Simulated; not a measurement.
A set of 12 reactions (redistribution), with CCSD(T)/CBS values in kJ/mol:

```csv
reaction,ΔE
`[OH][SbH2]` + `BC(O)CC` → `C[CH2][SbH][OH]` + `BCO`,-9.7
`[OH][Zr]([Cl])([Cl])[Cl]` + `[CH3][Ga]([CH3])[NH2]` → `[CH3][Zr]([Cl])([Cl])[Cl]` + `[CH3][Ga]([NH2])[OH]`,104.0
`[Cl][GeH]([Cl])[Cl]` + `[CH3][Al]1[CH]=[CH]1` → `[CH3][GeH]([Cl])[Cl]` + `[Cl][Al]1[CH]=[CH]1`,-86.1
`[SiH3][Si]1(Cl)CN1` + `C[SiH](O)[SiH3]` → `O[Si]1(Cl)CN1` + `C[SiH]([SiH3])[SiH3]`,-14.7
`O[SiH](P)S` + `N[SiH2][SiH3]` → `O[SiH]([SiH3])P` + `N[SiH2]S`,1.5
`N[SiH2][SbH][OH]` + `O[SiH]` → `[OH][SbH][SiH3]` + `N[Si]O`,-78.5
`[NH2][Zn][SH]` + `C[O][Cd][Cl]` → `[SH][Zn][Cl]` + `C[O][Cd][NH2]`,10.3
`B[CH2][Ga]([CH3])[F]` + `[Cl][SnH2][I]` → `[CH3][Ga]([F])[I]` + `B[CH2][SnH2][Cl]`,-11.1
`OCN[SiH3]` + `[SiH3]OCCS` → `OCN[SiH2]S` + `CCO[SiH3]`,-123.7
`FB(F)[SeH]` + `[CH3][GaH][F]` → `FB[SeH]` + `F[CH2][GaH][F]`,260.8
`[CH3][Al]([F])[SiH2]F` + `OB[CH2][AlH2]` → `[CH3][Al]([F])[BH]O` + `F[SiH2][CH2][AlH2]`,36.9
`C[Se][GeH3]` + `CNC[SiH2]Cl` → `CN[CH2][GeH3]` + `C[Se][SiH2]Cl`,-2.8
```

Gas-phase electronic energies from the program, PBE0-D4/def2-TZVP geometries. CBS: MP2 limit from def2 TZ/QZ plus the TZ coupled-cluster correction, frozen cores. This one scheme is used for every species. DFT in def2-TZVPP. B3LYP here is the variant with VWN-RPA as its local correlation; programs differ in this. Elements past krypton have def2 core potentials. For Cd, Ga, Ge, I, Sb, Se, Sn, Zr outer-core shells are correlated without core-valence functions, which leaves a few kJ/mol of doubt a bond. Scalar relativity is left out up to krypton. Each species was taken in one conformer, which may not be the lowest. Close contacts that the SMILES don't draw, and that count in the energies: O···B 1.67 Å in `BC(O)CC`; O···B 1.68 Å in `BCO`.

Question: Give the mean, mean absolute and largest difference (level minus CCSD(T)/CBS, kJ/mol) for: PBE-D4, r2SCAN-D4, PBE0-D4, B3LYP-D4, ωB97X-V, B2PLYP, PBE, B3LYP, HF/def2-TZVPP, SCS-MP2/def2-TZVPP, CCSD/def2-TZVPP, CCSD(T)/def2-TZVPP, HF/def2-QZVPP, HF/CBS(def2). (Estimate.)

Answer: The calculation gave: 
```json
{"level": "PBE-D4", "mean": "1.5", "mean absolute": "5.1", "largest": "14.2"}
{"level": "r2SCAN-D4", "mean": "1.1", "mean absolute": "3.8", "largest": "8.7"}
{"level": "PBE0-D4", "mean": "1.7", "mean absolute": "4.1", "largest": "9.6"}
{"level": "B3LYP-D4", "mean": "1.8", "mean absolute": "3.8", "largest": "9.4"}
{"level": "ωB97X-V", "mean": "2.0", "mean absolute": "3.9", "largest": "9.3"}
{"level": "B2PLYP", "mean": "1.3", "mean absolute": "2.7", "largest": "5.5"}
{"level": "PBE", "mean": "1.7", "mean absolute": "5.1", "largest": "14.1"}
{"level": "B3LYP", "mean": "2.1", "mean absolute": "4.7", "largest": "-10.0"}
{"level": "HF/def2-TZVPP", "mean": "2.5", "mean absolute": "4.0", "largest": "12.1"}
{"level": "SCS-MP2/def2-TZVPP", "mean": "-0.1", "mean absolute": "1.9", "largest": "-8.2"}
{"level": "CCSD/def2-TZVPP", "mean": "0.4", "mean absolute": "2.1", "largest": "-7.9"}
{"level": "CCSD(T)/def2-TZVPP", "mean": "0.1", "mean absolute": "2.0", "largest": "-8.8"}
{"level": "HF/def2-QZVPP", "mean": "2.6", "mean absolute": "3.9", "largest": "11.8"}
{"level": "HF/CBS(def2)", "mean": "2.6", "mean absolute": "3.9", "largest": "11.7"}
```

The largest T1 diagnostic in the set is 0.016, for `O[SiH]` (customary mark 0.02).

CCSD(T)/CBS is a level of theory with its own doubt, and the functionals carry their triple-zeta basis error, so these figures describe this set and don't rank the functionals.

Wall-clock times of runs on species here (4 to 14 atoms): PBE-D4/def2-TZVPP single point (48 runs), 0.4 to 6 s each on 2 to 4 threads; B3LYP-D4/def2-TZVPP single point (48 runs), 0.4 to 11 s each on 2 to 4 threads; wB97X-V/def2-TZVPP single point (48 runs), 0.95 to 16 s each on 2 to 4 threads; CCSD(T)/def2-QZVPP single point (3 runs), 3.1 to 20 s each on 2 to 4 threads, plus one NVIDIA H100 GPU for 2 of the runs; PBE0-D4/def2-TZVP relaxation (48 runs), 2.1 s to 1.7 min each on 2 to 4 threads; CCSD(T)/def2-TZVPP single point (46 runs), 1 s to 6.4 min each on 2 to 4 threads, plus one NVIDIA H100 GPU for one of the runs. They ran on various AMD EPYC, Arm Neoverse and Intel Xeon processors (where recorded). Some hosts and some GPUs were shared with other jobs. The program was a development build.
